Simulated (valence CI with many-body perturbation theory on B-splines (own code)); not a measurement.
# Lr⁷⁰⁺: electric-dipole lines

Level of theory: configuration interaction combined with many-body perturbation theory (CI+MBPT): five valence electrons over a frozen Dirac-Fock core [Ar] 3d10, a basis of 11 s, 11 p, 10 d, 8 f, 5 g, 2 h functions for each j, with the one-electron correlation potential Σ1, the two-electron term Σ2, the three-electron term Σ3, Breit, model QED; selected CI, second order for the rest, scaled by the run's own slope (own B-spline code, finite nucleus).

The last digits are not significant, and no measured levels were compared; by estimate large intervals hold to a few tenths of a per cent, small ones and those within an open d or f shell to about a per cent. Among the levels kept, up to 2200 cm⁻¹ of a level comes from second order outside the variational space, and about a tenth of that is noise between levels of different J, which matters for small intervals.

Lines 1 to 50 of 576 in falling wavelength, among levels below 124.21 Ry, chosen from the strongest by gf and those to the six lowest levels. Wavelengths and rates use the calculated energies. Electric multipoles are in the length gauge, E1 and E2 with the static RPA response of the core. Weak lines are less certain than strong ones. Lines between different terms over intervals too small for the method are left out, as are lines whose strength nearly cancels. Where a level lies close to another of its J and parity, the split of strength between their lines is uncertain. The highest levels of a list are the least certain.

Levels are named by their leading jj configuration (3d3/2^4 stands for four electrons in 3d with j = 3/2), which in mixed levels can hold well under half, so a name can repeat and another be missing. Letters in brackets count levels of one name in rising energy.

```tsv
λ vac (nm)	Upper	Lower	A (s⁻¹)	S (a.u.)
8.149	(4s 4p1/2^2 4d3/2^2) J=5/2	(4s^2 4p1/2 4d3/2^2) J=3/2	2.17e+10	3.47e-02
7.950	(4s 4p1/2^2 4d3/2 4f5/2) J=9/2	(4s^2 4p1/2 4d3/2 4f5/2) J=7/2 [b]	2.54e+10	6.30e-02
7.756	(4s 4p1/2^2 4p3/2 4d3/2) J=7/2	(4s^2 4p1/2 4p3/2 4d3/2) J=5/2 [b]	2.28e+10	4.20e-02
7.643	(4s 4p1/2^2 4d3/2 4d5/2) J=9/2	(4s^2 4p1/2 4p3/2 4f5/2) J=7/2 [b]	2.01e+10	4.43e-02
7.499	(4s 4p1/2 4p3/2^2 4d3/2) J=9/2	(4s^2 4p3/2^2 4d3/2) J=7/2	3.13e+10	6.52e-02
7.258	(4s 4p1/2^2 4d3/2^2) J=1/2	(4s^2 4p1/2 4d3/2^2) J=1/2	6.53e+10	2.47e-02
7.250	(4s 4p1/2^2 4p3/2 4f5/2) J=9/2	(4s^2 4p1/2 4p3/2 4f5/2) J=7/2 [c]	3.45e+10	6.50e-02
7.203	(4s 4p1/2^2 4p3/2 4d5/2) J=9/2	(4s^2 4p1/2 4p3/2 4d5/2) J=9/2	2.52e+10	4.64e-02
7.120	(4s 4p1/2^2 4p3/2 4f7/2) J=11/2	(4s^2 4p1/2 4p3/2 4f7/2) J=11/2	2.82e+10	6.03e-02
7.064	(4s 4p1/2^2 4p3/2 4d5/2) J=7/2 [a]	(4s^2 4p1/2 4p3/2 4d5/2) J=5/2 [b]	2.19e+10	3.05e-02
7.039	(4s 4p1/2^2 4d3/2 4f5/2) J=5/2	(4s^2 4p1/2 4d3/2 4f5/2) J=3/2 [a]	3.15e+10	3.25e-02
7.034	(4s 4p1/2^2 4d5/2^2) J=9/2	(4s^2 4p1/2 4d5/2^2) J=9/2	2.88e+10	4.94e-02
7.009	(4s 4p1/2^2 4p3/2^2) J=5/2	(4s^2 4p1/2 4p3/2^2) J=5/2	2.84e+10	2.90e-02
6.974	(4s 4p1/2^2 4p3/2 4f7/2) J=9/2 [a]	(4s^2 4p1/2 4p3/2 4f7/2) J=9/2 [b]	2.31e+10	3.87e-02
6.952	(4s 4p1/2^2 4d5/2^2) J=9/2	(4s^2 4p1/2 4d5/2^2) J=7/2	4.71e+10	7.81e-02
6.923	(4s 4p1/2^2 4p3/2 4f7/2) J=9/2 [a]	(4s^2 4p1/2 4p3/2 4f7/2) J=7/2 [b]	2.49e+10	4.07e-02
6.892	(4s 4p1/2^2 4d3/2^2) J=3/2	(4s^2 4p1/2 4d3/2^2) J=5/2	5.82e+10	3.76e-02
6.865	(4s 4p1/2 4p3/2^2 4d3/2) J=7/2 [b]	(4s^2 4p3/2^2 4d3/2) J=5/2	1.93e+10	2.47e-02
6.863	(4s 4p1/2^2 4p3/2 4f5/2) J=9/2	(4s^2 4p1/2 4p3/2 4f5/2) J=9/2	3.30e+10	5.27e-02
6.858	(4s 4p1/2^2 4p3/2 4f7/2) J=11/2	(4s^2 4p1/2 4p3/2 4f7/2) J=9/2 [a]	5.25e+10	1.00e-01
6.853	(4s 4p1/2^2 4d3/2 4d5/2) J=7/2 [a]	(4s^2 4p1/2 4d3/2 4d5/2) J=5/2	1.99e+10	2.52e-02
6.851	(4s 4p1/2^2 4d5/2^2) J=5/2	(4s^2 4p1/2 4d5/2^2) J=5/2	3.97e+10	3.78e-02
6.838	(4s 4p1/2^2 4d3/2 4f5/2) J=3/2	(4s^2 4p1/2 4d3/2 4f5/2) J=5/2 [a]	6.26e+10	3.95e-02
6.827	(4s 4p1/2^2 4p3/2 4d5/2) J=9/2	(4s^2 4p1/2 4p3/2 4d5/2) J=7/2 [a]	4.57e+10	7.18e-02
6.801	(4s 4p1/2^2 4d5/2^2) J=5/2	(4s^2 4p1/2 4d5/2^2) J=3/2	4.58e+10	4.27e-02
6.797	(4s 4p1/2^2 4p3/2 4d5/2) J=5/2 [a]	(4s^2 4p1/2 4p3/2 4d5/2) J=5/2 [a]	3.55e+10	3.30e-02
6.785	(4s 4p1/2^2 4p3/2 4f7/2) J=7/2 [a]	(4s^2 4p1/2 4p3/2 4f7/2) J=5/2 [a]	3.81e+10	4.70e-02
6.772	(4s 4p1/2^2 4p3/2 4f7/2) J=7/2 [a]	(4s^2 4p1/2 4p3/2 4f7/2) J=7/2 [a]	2.68e+10	3.29e-02
6.772	(4s 4p1/2^2 4p3/2 4f7/2) J=9/2 [a]	(4s^2 4p1/2 4p3/2 4f7/2) J=7/2 [a]	2.39e+10	3.66e-02
6.751	(4s 4p1/2^2 4d3/2 4d5/2) J=5/2 [a]	(4s^2 4p1/2 4d3/2 4d5/2) J=5/2	3.09e+10	2.81e-02
6.749	(4s 4p1/2^2 4d3/2 4d5/2) J=7/2 [a]	(4s^2 4p1/2 4d3/2 4d5/2) J=7/2	3.58e+10	4.34e-02
6.748	(4s 4p1/2^2 4p3/2 4d3/2) J=5/2 [a]	(4s^2 4p1/2 4p3/2 4d3/2) J=5/2 [a]	3.54e+10	3.22e-02
6.747	(4s 4p1/2^2 4p3/2 4d3/2) J=7/2	(4s^2 4p1/2 4p3/2 4d3/2) J=7/2	3.67e+10	4.46e-02
6.745	(4s 4p1/2^2 4p3/2 4f7/2) J=3/2	(4s^2 4p1/2 4p3/2 4f7/2) J=5/2 [b]	6.15e+10	3.72e-02
6.740	(4s 4p1/2^2 4p3/2 4f5/2) J=7/2 [a]	(4s^2 4p1/2 4p3/2 4f5/2) J=7/2 [a]	2.28e+10	2.76e-02
6.738	(4s 4p1/2^2 4p3/2 4f5/2) J=7/2 [a]	(4s^2 4p1/2 4p3/2 4f5/2) J=5/2 [a]	2.35e+10	2.84e-02
6.722	(4s 4p1/2^2 4d3/2 4f5/2) J=5/2	(4s^2 4p1/2 4d3/2 4f5/2) J=5/2 [a]	4.51e+10	4.06e-02
6.709	(4s 4p1/2 4p3/2^3) J=5/2	(4s^2 4p3/2^3) J=3/2	4.54e+10	4.06e-02
6.708	(4s 4p1/2^2 4p3/2^2) J=5/2	(4s^2 4p1/2 4p3/2^2) J=3/2	4.04e+10	3.61e-02
6.684	(4s 4p1/2^2 4p3/2 4d5/2) J=5/2 [a]	(4s^2 4p1/2 4p3/2 4d5/2) J=3/2 [a]	4.53e+10	4.01e-02
6.676	(4s 4p1/2^2 4d3/2 4d5/2) J=9/2	(4s^2 4p1/2 4d3/2 4d5/2) J=9/2	3.85e+10	5.65e-02
6.676	(4s 4p1/2^2 4d5/2^2) J=1/2	(4s^2 4p1/2 4d5/2^2) J=1/2	9.45e+10	2.77e-02
6.670	(4s 4p1/2^2 4p3/2 4d5/2) J=7/2 [b]	(4s^2 4p1/2 4p3/2 4d5/2) J=5/2 [b]	2.11e+10	2.47e-02
6.650	(4s 4p1/2^2 4d3/2 4d5/2) J=5/2 [a]	(4s^2 4p1/2 4d3/2 4d5/2) J=7/2	2.77e+10	2.42e-02
6.631	(4s 4p1/2^2 4d3/2 4f5/2) J=7/2	(4s^2 4p1/2 4d3/2 4f5/2) J=9/2	7.68e+10	8.84e-02
6.574	(4s 4p1/2 4p3/2^2 4d3/2) J=5/2 [c]	(4s^2 4p3/2^2 4d3/2) J=5/2	3.56e+10	3.00e-02
6.573	(4s 4p1/2^2 4p3/2 4f7/2) J=5/2 [a]	(4s^2 4p1/2 4p3/2 4f7/2) J=7/2 [a]	2.63e+10	2.21e-02
6.568	(4s 4p1/2^2 4d3/2^2) J=5/2	(4s^2 4p1/2 4d3/2^2) J=5/2	5.21e+10	4.37e-02
6.567	(4s 4p1/2^2 4p3/2 4f5/2) J=7/2 [b]	(4s^2 4p1/2 4p3/2 4f5/2) J=7/2 [c]	2.43e+10	2.72e-02
6.555	(4s 4p1/2 4p3/2^2 4d3/2) J=7/2 [c]	(4s^2 4p3/2^2 4d3/2) J=7/2	5.17e+10	5.75e-02
```

Cost: the calculation behind this took 5.4 min of wall time on one thread of Arm Neoverse V1. The host was shared with other jobs, which can slow a run.
